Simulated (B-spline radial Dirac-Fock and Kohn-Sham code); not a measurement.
**Magnetic form factor of the 6d shell of U**

System: the free uranium atom in the configuration [Rn] 5f3 6d2 7s1 (not the ground configuration).

Method: Dirac-Fock densities. Computed with a radial atomic solver. ⟨j_K⟩ is the integral of the 6d radial density with the spherical Bessel function j_K(4πsr), s = sin θ/λ.

| s (Å⁻¹) | ⟨j0⟩ | ⟨j2⟩ | ⟨j4⟩ |
| --- | --- | --- | --- |
| 0 | 1.0000 | 0.0000 | 0.0000 |
| 0.05 | 0.7726 | 0.0850 | 0.0042 |
| 0.1 | 0.3748 | 0.1934 | 0.0352 |
| 0.15 | 0.1109 | 0.2058 | 0.0776 |
| 0.2 | -0.0017 | 0.1582 | 0.1013 |
| 0.25 | -0.0300 | 0.0997 | 0.1023 |
| 0.3 | -0.0241 | 0.0525 | 0.0889 |
| 0.35 | -0.0096 | 0.0213 | 0.0697 |
| 0.4 | 0.0031 | 0.0039 | 0.0502 |
| 0.45 | 0.0108 | -0.0036 | 0.0332 |
| 0.5 | 0.0138 | -0.0051 | 0.0198 |
| 0.6 | 0.0112 | -0.0007 | 0.0040 |
| 0.7 | 0.0050 | 0.0045 | -0.0012 |
| 0.8 | 0.0004 | 0.0068 | -0.0010 |
| 0.9 | -0.0016 | 0.0064 | 0.0010 |
| 1 | -0.0017 | 0.0047 | 0.0029 |
| 1.1 | -0.0007 | 0.0027 | 0.0039 |
| 1.2 | 0.0004 | 0.0011 | 0.0041 |
| 1.4 | 0.0019 | -0.0004 | 0.0029 |
| 1.6 | 0.0019 | -0.0003 | 0.0013 |

Radial moments of the shell: ⟨r²⟩ = 14.36, ⟨r⁴⟩ = 416.8, ⟨r⁶⟩ = 21860 in powers of bohr.
